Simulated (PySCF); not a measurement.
A computed series M(ox)

Computed with PySCF 2.14.0, PBE0, def2-SVP on the ligands, density fitting, scalar-relativistic core potentials, no spin-orbit coupling, vacuum. Each member is relaxed from one template within its symmetry. Distances are means of the shortest metal–ligand contacts, charges and spins Mulliken's. lcecp potentials hold a fixed number of 4f electrons in the core, out of states, spins and gaps. Ligands: ox oxalate.

| metal | basis on the metal | point group | M–ox (Å) | charge on M (e) | dipole (D) | strongest infrared band, degenerate modes summed (cm⁻¹) | unstable modes (below −25 cm⁻¹) |
| --- | --- | --- | --- | --- | --- | --- | --- |
| La | lcecp-0-SVP with ECP47 | C2v | 2.283 | 1.08 | 14.97 | 1885 | 0 |
| Eu | lcecp-0-SVP with ECP53 | C2v | 2.199 | 1.05 | 14.67 | 1888 | 0 |
| Dy | lcecp-0-SVP with ECP56 | C2v | 2.171 | 1.05 | 14.67 | 1887 | 0 |
| Yb | lcecp-0-SVP with ECP60 | C2v | 2.147 | 1.06 | 14.74 | 1885 | 0 |
| Ra | CRENBL with ECP78 | C2v | 2.393 | 1.23 | 16.38 | 1877 | 0 |

Q: A further member has point group C2v, M–ox (Å) 2.234, charge on M (e) 1.06, dipole (D) 14.72, strongest infrared band, degenerate modes summed (cm⁻¹) 1887, unstable modes (below −25 cm⁻¹) 0. Which metal is it?

A: Nd, lcecp-0-SVP with ECP50. Other answers can fit too; this one was computed.

From La to Yb the M–ox distance shrinks by 0.14 Å, the lanthanide contraction.

One start shape was tried for each, so a minimum needn't be the lowest isomer. Oxidation states forced by the potential, rare, strongly oxidising or of another configuration in reality: La(ox), Nd(ox), Dy(ox).

Time and hardware: 18 timed runs behind this (inputs of 7 atoms) needed 19 to 99 s of wall time each (median 40 s), on 2 threads of various Arm Neoverse and Intel Xeon processors. The hosts were shared, so the times are rough.
